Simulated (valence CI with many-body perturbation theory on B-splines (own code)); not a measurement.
**Bh⁸⁴⁺: magnetic and hyperfine properties of the levels**

Computed by relativistic CI+MBPT: five valence electrons over a frozen Dirac-Fock core [Ar], radial functions for each j: 7 s, 7 p, 8 d, 6 f, 4 g, 1 h, with the one-electron correlation potential Σ1, the two-electron term Σ2, the three-electron term Σ3, Breit, model QED; selected CI, second order for the rest (own B-spline code, finite nucleus).

No measured spectrum was set against this ion. As an estimate, large intervals hold to a few tenths of a per cent, small ones and those within an open d or f shell to about a per cent. The list stops below the first excitations out of the core. Only levels of the ground parity were solved; by the run's estimate the other parity begins above the list, which can be wrong where configurations are misplaced.

A/g_I is the dipole constant over the nuclear g factor μ/I (μ in nuclear magnetons, uniformly magnetised nucleus), B/Q the quadrupole constant per barn. Both hold the static response of the core; the bare values leave it out. Large factors of s and p1/2 electrons are usually good to 5 to 10 %; those of open d and f shells near neutrality can be off by tens of per cent, and small factors of p3/2, d and f electrons come from cancelling terms and can be off by a factor of two or in sign, in half-filled shells by more. B is blank for J = 1/2, where it vanishes, and for nearly pure S terms. Energies count from the lowest level.

Levels are named by their leading jj configuration (3d3/2^4 stands for four electrons in 3d with j = 3/2), which in mixed levels can hold well under half, so a name can repeat and another be missing.

| Level | E (eV) | g | A/g_I (MHz) | A/g_I bare | B/Q (MHz/b) | B/Q bare |
| --- | --- | --- | --- | --- | --- | --- |
| (3d3/2^4 3d5/2) J=5/2 | 0.00 | 1.193 | 140000 | 144000 | 300000 | 298000 |
| (3d3/2^3 3d5/2^2) J=5/2 | 382.85 | 1.287 | 75600 | 80500 | 87300 | 86100 |
| (3d3/2^3 3d5/2^2) J=11/2 | 396.91 | 1.068 | 214000 | 217000 | -61300 | -63500 |
| (3d3/2^3 3d5/2^2) J=7/2 | 398.29 | 1.147 | 159000 | 163000 | 312000 | 312000 |
| (3d3/2^3 3d5/2^2) J=3/2 | 403.89 | 1.075 | 219000 | 222000 | 263000 | 262000 |
| (3d3/2^3 3d5/2^2) J=9/2 | 408.98 | 1.107 | 188000 | 191000 | 333000 | 332000 |

Run time: the calculation behind this needed 75 s of wall time on one thread of Arm Neoverse V1. The host was shared, so the time is rough.
